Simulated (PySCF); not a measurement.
## How a change of structure moves an absorption spectrum

Theory: TDDFT B3LYP/def2-SVPD, vertical, gas phase, core orbitals frozen in the response in PySCF 2.14.0, density-fitted response routines. Geometries: PBE0-D3(BJ)/def2-SVP; one conformer of each isolated species. Triplets are in the Tamm–Dancoff approximation.

Parent: SiHMe2Cl, `[H][Si](C)(C)Cl`, with lowest singlet excitation energy 7.59 eV, LUMO energy 0.22 eV, HOMO energy -8.33 eV, mean static polarisability 66.3 au. Its spectrum: 7.59 eV (f 0.000); 7.63 eV (f 0.019); 7.73 eV (f 0.082); 7.80 eV (f 0.026); 8.24 eV (f 0.040).

Shifts from the parent:

| change | SMILES | Δ S1 (eV) | Δ LUMO (eV) | Δ HOMO (eV) | Δ α (au) |
| --- | --- | --- | --- | --- | --- |
| one ligand: Cl to OSiMe3 | [H][Si](C)(C)O[Si](C)(C)C | -0.58 | -0.02 | +0.72 | +49.7 |
| one ligand: Cl to NHiPr | [H][Si](C)(C)NC(C)C | -1.94 | +0.11 | +2.08 | +32.0 |
| one ligand: Cl to tBu | [H][Si](C)(C)C(C)(C)C | -0.79 | +0.06 | +1.01 | +36.1 |

(1) Predict the same shifts for this change: one ligand: Cl to Ph (`[H][Si](C)(C)c1ccccc1`).

Answers

(1) Δ lowest singlet excitation energy -2.32 eV, Δ LUMO energy -0.93 eV, Δ HOMO energy +1.32 eV, Δ mean static polarisability +54.4 au. Spectrum: 5.27 eV (f 0.001); 5.86 eV (f 0.074); 6.39 eV (f 0.009); 6.56 eV (f 0.001); 6.59 eV (f 0.006). S1 falls most with one ligand: Cl to Ph (-2.32 eV); all changes lower it. S1 is simply the lowest singlet of each species and needn't be the same kind of state throughout. Over these 4 changes the shifts of S1 and of the HOMO–LUMO gap correlate with r = 1.00.

Without π bonds the low states may be Rydberg-like; a valence basis with one diffuse set may place them up to an eV too high.

Time and hardware: 5 timed runs behind this (TDDFT B3LYP/def2-SVPD; inputs of 11 to 24 atoms) needed 35 s to 2.7 min of wall time each (median 66 s), on 1 to 2 threads of various AMD EPYC, Arm Neoverse and Intel Xeon processors. The hosts were shared, so the times are rough.
